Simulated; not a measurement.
Geometry (Å), basis cc-pVTZ:
```xyz
12

C     -2.26044    -0.24252    -0.05341
C     -0.82068     0.26254    -0.14936
C      0.25190    -0.73028     0.27140
C      1.80662    -0.21263     0.18674
O      1.88073     0.95323    -0.21320
H     -2.41249    -1.12662    -0.68090
H     -2.99188     0.51702    -0.36955
H     -2.51031    -0.53280     0.97216
H     -0.70816     1.17082     0.45296
H     -0.61206     0.58580    -1.17529
H      0.11026    -1.05758     1.31186
H      0.21441    -1.64505    -0.33787
```

Output of a run of the program:

```
Functional definition: HF
integrals: 0.25 GiB planned
503 factors; integrals over basis functions are off by at most 9.5e-1 eV
mean field: 0.69 GiB planned
mean field evaluation 1: about -6266.8601 eV, gradient 3.1e1 eV
mean field evaluation 2: about -6269.1364 eV, gradient 1.6e1 eV
mean field evaluation 4: about -6269.6718 eV, gradient 1.0e0 eV
mean field evaluation 8: about -6269.6792 eV, gradient 1.4e-6 eV
mean field -6269.67916144 eV, -230.4064594419 hartree, gradient 1.4e-6 eV, S^2 0.000000; 0 other end points of the search recorded, 0 dependent functions left out
5 core orbitals not correlated
615 factors; their error is unknown
reference -6269.67916144 eV, -230.4064594419 hartree; 15, 15 occupied and 228, 228 virtual orbitals, 615 factors
second order -25.10773323 eV of doubles, -0.00000000 eV of singles
Total energy: -6294.78689467 eV, -231.3291516193 hartree
```

Question: Write an input that produces this run.

Answer: This is not unique; one that fits is 
Input:
```yaml
crystal:
  periodic: [false, false, false]
  atoms:
    - {symbol: C, position_ang: [-2.26044247, -0.24252192, -0.05340764]}
    - {symbol: C, position_ang: [-0.82067744, 0.26253588, -0.14936143]}
    - {symbol: C, position_ang: [0.25189949, -0.73028271, 0.27140453]}
    - {symbol: C, position_ang: [1.80661687, -0.21263278, 0.18673843]}
    - {symbol: O, position_ang: [1.88073195, 0.95322808, -0.21320112]}
    - {symbol: H, position_ang: [-2.41248798, -1.12662500, -0.68090014]}
    - {symbol: H, position_ang: [-2.99188114, 0.51702024, -0.36955268]}
    - {symbol: H, position_ang: [-2.51031043, -0.53279875, 0.97215867]}
    - {symbol: H, position_ang: [-0.70816362, 1.17081772, 0.45296133]}
    - {symbol: H, position_ang: [-0.61206232, 0.58579998, -1.17528924]}
    - {symbol: H, position_ang: [0.11025669, -1.05757532, 1.31186212]}
    - {symbol: H, position_ang: [0.21441439, -1.64505429, -0.33787460]}
basis:
  gaussian:
    orbitals: cc-pVTZ
    fitting: {mean_field: def2-universal-jkfit, correlation: cc-pVTZ-RIFIT.json}
total_charge: -1
magnetization: {spin_polarized: false}
correlation: {method: mp2, electrons: outside_noble_gas}
```
A basis named .json is the Basis Set Exchange file of that set.
